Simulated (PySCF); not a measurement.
**Two-component Hartree-Fock for Fm⁸¹⁺ (fermium, charge +81)**

Start: [Ar] 3d1; 3d5/2 filled at m_j = +5/2. Calculated with PySCF 2.14 in an uncontracted even-tempered set (14 s from 34 bohr⁻², ratio 2.8; 13 p from 44 bohr⁻², ratio 2.8; 8 d from 44 bohr⁻², ratio 2.8; 3 f from 130 bohr⁻², ratio 3): generalised Hartree-Fock with the X2C-1e Hamiltonian and a Gaussian nucleus; one run each with spin-orbit coupling (SO) screened by Boettger's factors, then bare. This is a chosen level, not necessarily the ground level.

```tsv
spinor shell	electrons	ε, screened SO (eV)	ε, bare SO (eV)	weight of nominal j (bare SO)	rms radius, bare SO (bohr)
1s1/2	2	-150148.8	-150143.0	1.000	0.0134
2s1/2	2	-34921.1	-34919.7	1.000	0.0539
2p1/2	2	-34046.8	-34176.8	1.000	0.0445
3s1/2	2	-13595.4	-13595.0	1.000	0.134
3p1/2	2	-13239.1	-13272.6	1.000	0.125
3p3/2	4	-11666.1	-11658.7	1.000	0.144
3d5/2	1	-10978.8	-10965.5	1.000	0.126
```

Q: Where does 2p3/2 lie, and what is the 2p spin-orbit splitting (bare SO)?

A: At -28104.2 eV, 6072.5 eV above 2p1/2.

```tsv
quantity	screened SO	bare SO
E (hartree)	-26477.13507	-26483.85444
M_J	5/2	5/2
⟨J²⟩	8.750	8.750
⟨L²⟩	6.240	6.251
⟨S²⟩	0.990	1.001
```

Each row is a mean over spinors that exchange with the open shell spreads, by up to 38.510 eV (3p3/2).

Breit and QED terms are absent; they matter most for the inner s and p1/2 levels.

Densities and radii are taken from the X2C orbitals without a picture-change correction, which distorts them close to the nucleus.
